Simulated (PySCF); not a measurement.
Several compounds and their computed core spectra got separated.

Method: PySCF 2.14.0, delta-SCF UKS SCAN, pcX-2 on the ionised atom, pcseg-1 elsewhere, spin-free X2C. Geometries: PBE0-D3(BJ)/def2-SVP; isolated species, one conformer each.

Line lists (1s up to Mg, 2p3/2 beyond, nothing for Ga or Ge; areas count atoms within a level, one atom standing for each set equivalent by bonding):
1. C 1s: 291.48 eV; N 1s: 404.12 eV
2. C 1s: 290.18 (area 2), 290.47 (area 1), 291.28 (area 1) eV; N 1s: 403.65 eV; Si 2p3/2: 106.67 eV
3. C 1s: 290.05 (area 1), 290.14 (area 2), 290.22 (area 2), 290.23 (area 1), 290.29 (area 2) eV

Structures:
A. `[SiH3][N]([GeH3])C1CCC1`
B. `[NH]([GaH2])C`
C. `C1CC[C@@H](C[C@@H]1C)C`

**Question.** Match each list to its structure.

**Answer.** 
- 1 = B: no other candidate has this set of levels. C 1s: 291.48 N-methyl carbon; N 1s: 404.12 nitrogen bonded to C, Ga and H.
- 2 = A: no other candidate has this set of levels. C 1s: 290.18 four-membered-ring carbon (×2), 290.47 four-membered-ring carbon, 291.28 sp3 carbon bound to nitrogen; N 1s: 403.65 silicon-bound nitrogen; Si 2p3/2: 106.67 SiH3 silicon.
- 3 = C: no other candidate has this set of levels. C 1s: 290.05 ring CH2 carbon, 290.14 ring CH2 carbon (×2), 290.22 sp3 CH carbon (×2), 290.23 ring CH2 carbon, 290.29 methyl carbon (×2).

2p3/2 and 2p1/2 are the ΔSCF energy of one spin-free 2p hole plus the eigenvalues of a spin–orbit and ligand-field matrix of the shell.

Run times: 3 timed runs behind this (inputs of 9 to 24 atoms) took 9.4 s to 5.6 min of wall time each, on one thread of Intel Xeon at 2.5 GHz or Intel Xeon at 2.7 GHz (where recorded). Some hosts were shared with other jobs.
